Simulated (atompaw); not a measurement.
# Before and after: PAW (atompaw) potential for Ac (Z = 89)

atompaw 4.2.0.5 input, output lines left out:

```
Ac 89
GGA-PBE scalarrelativistic loggrid 2001 logderivrange -5 5 251
7 7 6 5 0 0
7 0 1
7 1 1
6 2 1
5 3 0
0 0 0
c
c
c
c
c
v
v
c
c
c
c
v
v
c
c
c
v
c
v
3
3.00 3.00 2.35 1.90
n
n
y
1.5
n
y
2.75
n
custom polynom vanderbiltortho besselshape
4 -0.5 vpsmatchnc
2.95
3.00
2.75
3.00
3.00
3.00
2.35
2.35
```

All-electron outer shells of the reference configuration (PBE, scalar-relativistic, ld1.x):

```json
{"shell": "5p", "level (eV)": "-176.46", "outermost node (bohr)": "0.43", "outermost maximum (bohr)": "0.75"}
{"shell": "5d", "level (eV)": "-81.45", "outermost node (bohr)": "0.45", "outermost maximum (bohr)": "0.86"}
{"shell": "6s", "level (eV)": "-41.90", "outermost node (bohr)": "0.84", "outermost maximum (bohr)": "1.45"}
{"shell": "6p", "level (eV)": "-21.40", "outermost node (bohr)": "0.95", "outermost maximum (bohr)": "1.75"}
{"shell": "7s", "level (eV)": "-4.69", "outermost node (bohr)": "1.90", "outermost maximum (bohr)": "3.71"}
{"shell": "6d", "level (eV)": "-3.19", "outermost node (bohr)": "1.17", "outermost maximum (bohr)": "2.58"}
{"shell": "7p", "level (eV)": "-1.77", "outermost node (bohr)": "2.38", "outermost maximum (bohr)": "5.14"}
{"shell": "5f", "level (eV)": "-1.17", "outermost node (bohr)": "0.47", "outermost maximum (bohr)": "1.27"}
```

Change: local potential troulliermartins scheme with l = 4 at -0.5 Ry, radius 2.35 bohr.

Cutoffs: the cutoffs (Ry, on a coarse ladder) from which the occupation-weighted sum of valence levels, in a spherical-Bessel basis at the reference potential, stays within 10 and 1 mRy of its value at 400 Ry; they do not see the model core or the augmentation charge, which bear on the density cutoff.

Task: What does the change do?

Result: The potential gets harder (10 Ry and 15 Ry → 10 Ry and 18 Ry); the bound ghost in p, s disappears; the range in which the s phases agree narrows (upper end 4.1 → 1.6). A state that the projectors do not describe sees the local part alone, so a deeper or shallower local part can create or remove a ghost.

| quantity | base | changed |
| --- | --- | --- |
| cutoff, loose | 10 Ry | 10 Ry |
| cutoff, tight | 15 Ry | 18 Ry |
| bound ghosts | s, p | none |
| s: phases at 3.01 bohr within 0.05 rad from the reference energy up to (Ry; the scan ends near 5) | 4.1 | 1.6 |
| p: phases at 3.01 bohr within 0.05 rad from the reference energy up to (Ry; the scan ends near 5) | 1.2 | 1.1 |
| d: phases at 3.01 bohr within 0.05 rad from the reference energy up to (Ry; the scan ends near 5) | 3.3 | 3.4 |
| f: phases at 3.01 bohr within 0.05 rad from the reference energy up to (Ry; the scan ends near 5) | to the end of the scan | to the end of the scan |
| lowest overlap eigenvalue by channel | s 0.60, p 0.84, d 0.95, f 0.91 | s 0.66, p 0.83, d 0.95, f 0.91 |

Base: The cutoffs count occupied waves only; the empty 5f level needs 18 Ry at the loose tolerance. Changed file: The cutoffs count occupied waves only; the empty 5f level needs 18 Ry at the loose tolerance. A true bound ghost makes a file unfit for plane-wave use even where its test errors are small: the radial tests pick states by their node count and pass the ghost by. The cutoffs see the waves, projectors and local potential, not the compensation charge or the core.

Run times: two timed runs behind this took 13 s of wall time each, on one thread (processor not recorded).
